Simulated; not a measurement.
Reactions of H7NOSi2 (`N[SiH2]O[SiH3]`).

Computed with an electronic-structure code on PBE0-D4/def2-TZVP structures; ΔE is electronic, products minus reactants. CBS: MP2 limit from def2 TZ/QZ plus the TZ coupled-cluster correction, frozen cores. This one scheme is used for every species. For Ge outer-core shells are correlated without core-valence functions, which leaves a few kJ/mol of doubt a bond. Scalar relativity is left out up to krypton. Each species was taken in one conformer, which may not be the lowest.

| reaction | MP2/CBS(def2) (eV) |
| --- | --- |
| `N[SiH2]O[SiH3]` + `C=N` → `C=N[SiH2]N` + silanol | 0.80 |
| `N[SiH2]O[SiH3]` + `F[SiH2][SiH3]` → `N[SiH2][SiH](F)[SiH3]` + silanol | 1.49 |
| `N[SiH2]O[SiH3]` + `C[O][GeH2][OH]` → `[OH][GeH2][O][SiH3]` + `CO[SiH2]N` | -0.05 |
| `N[SiH2]O[SiH3]` + `C[SiH](N)Cl` → `N[SiH2][SiH](N)Cl` + `CO[SiH3]` | 2.63 |

**Question.** Give the CCSD(T)/CBS values in the same order. (Best estimate.)

**Answer.** The calculation gave: 0.83, 1.42, -0.04, 2.50 eV.

Largest T1 diagnostic: 0.013, for `N[SiH2][SiH](F)[SiH3]`.

Wall-clock times of runs on species here: PBE0-D4/def2-TZVP vibrational analysis (9 runs), 11 s to 2.7 min each. They ran on 2 to 4 threads of various AMD EPYC, Arm Neoverse and Intel Xeon processors (where recorded), plus one NVIDIA H100 GPU for one of the runs. Some shared hosts and GPUs; development build.
